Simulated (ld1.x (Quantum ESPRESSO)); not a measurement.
## Pseudopotential generation for Np (Z = 93): TM semilocal, PBE, scalar-relativistic.

* Element: neptunium (Np)
* Generator: ld1.x (Quantum ESPRESSO) 7.5
* Type: norm-conserving Troullier–Martins (semilocal form)
* Functional: PBE
* Relativity: scalar-relativistic
* Frozen core: [Xe] 4f14 5d10
* Valence charge: 15
* Reference configuration: 5f4 6s2 6p6 6d1 7s2 7p0
* Partial waves: 6s (bound): rc 1.55 bohr; 6p (bound): rc 2.10 bohr; 6d (bound): rc 4.20 bohr; 5f (bound): rc 1.80 bohr
* Local potential: the f channel
* Core correction: none

Occupied shells without a wave of their own: 7s. They enter only through the test configuration that unscreens the potential.

All-electron outer shells of the reference configuration (PBE, scalar-relativistic, ld1.x):

| shell | level (eV) | outermost node (bohr) | outermost maximum (bohr) |
| --- | --- | --- | --- |
| 5p | -217.36 | 0.40 | 0.69 |
| 5d | -104.66 | 0.42 | 0.78 |
| 6s | -49.96 | 0.76 | 1.32 |
| 6p | -23.99 | 0.87 | 1.58 |
| 7s | -4.30 | 1.71 | 3.42 |
| 5f | -4.27 | 0.43 | 1.02 |
| 6d | -2.26 | 1.05 | 2.35 |
| 7p | -1.14 | 2.17 | 4.92 |

Results:

* Cutoffs needed: 90 Ry and 110 Ry (the cutoffs (Ry, on a coarse ladder) from which the occupation-weighted sum of valence levels, in a spherical-Bessel basis at the reference potential, stays within 10 and 1 mRy of its value at 400 Ry)
* Ghost test: no extra level below or beside the all-electron valence levels (s, p, d, f tested); the semilocal form is local in each channel, so this says nothing of the separable form that plane-wave codes build from it (spherical-Bessel basis up to 400 Ry, 20 bohr box)
* Largest excitation error: -322 meV (all-electron minus pseudo) for 5f4 6s2 6p6 6d0 7s0 7p0, out of 7 test configurations

Generation and tests took about 1.9 s on one core of a shared server CPU.
